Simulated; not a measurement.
Values are calculated unless marked as measured or tabulated.
Neutral bohrium inside a hard spherical wall (all orbitals vanish at R), configuration held at [Rn] 5f14 6d5 7s2 and not refilled when levels cross. Level of theory: scalar-relativistic Kohn-Sham, PBEsol, spin-polarised, spherical densities, finite nucleus; open shells are filled with parallel spins first (spin-orbit coupling, left out, can overturn this in heavy ions); Fermi nuclear charge, rms radius 5.97 fm (estimated from 0.836 A^(1/3) + 0.57 fm) (a radial shooting solver on a logarithmic mesh with Libxc functionals). Eigenvalues in eV for spin up, with the zero of energy where the potential of the charges vanishes at infinity; a dash marks a level that is unbound or too diffuse for the functional's potential to be trusted. A positive occupied level is held by the wall or, in an anion where self-interaction has pushed it up, behind a barrier. The pressure on the wall is -dE/dV.

| R (bohr) | E (hartree) | kinetic (hartree) | e(6p) | e(5f) | e(7s) | e(6d) | e(7p, empty) | e(7d, empty) | pressure (GPa) |
|---|---|---|---|---|---|---|---|---|---|
| free | -41470.6277 | 52882.803 | -44.314 | -35.998 | -8.049 | -5.329 | -1.362 | - | 0 |
| 20 | -41470.6277 | 52882.803 | -44.314 | -35.998 | -8.049 | -5.329 | -1.362 | - | < 0.0001 |
| 15 | -41470.6277 | 52882.803 | -44.314 | -35.998 | -8.049 | -5.329 | -1.358 | 1.365 | < 0.0001 |
| 10 | -41470.6276 | 52882.806 | -44.298 | -35.981 | -8.036 | -5.314 | -1.244 | 2.929 | 0.00591 |
| 8 | -41470.6251 | 52882.831 | -44.170 | -35.851 | -7.937 | -5.201 | -0.863 | 4.968 | 0.128 |
| 7 | -41470.6178 | 52882.894 | -43.911 | -35.582 | -7.727 | -4.972 | -0.295 | 7.023 | 0.625 |
| 5 | -41470.4819 | 52883.745 | -41.463 | -32.976 | -5.401 | -2.754 | 4.397 | 18.246 | 18.8 |
| 4 | -41470.0241 | 52886.015 | -37.191 | -28.223 | 0.057 | 1.577 | 13.965 | 35.656 | 130 |
| 2.5 | -41463.0984 | 52915.611 | -12.729 | -0.551 | 53.746 | 33.841 | 93.555 | 145.65 | 5690 |

Cost: 9 timed runs behind this needed 0.44 to 0.53 s of wall time each (median 0.49 s), on one thread (processor not recorded).
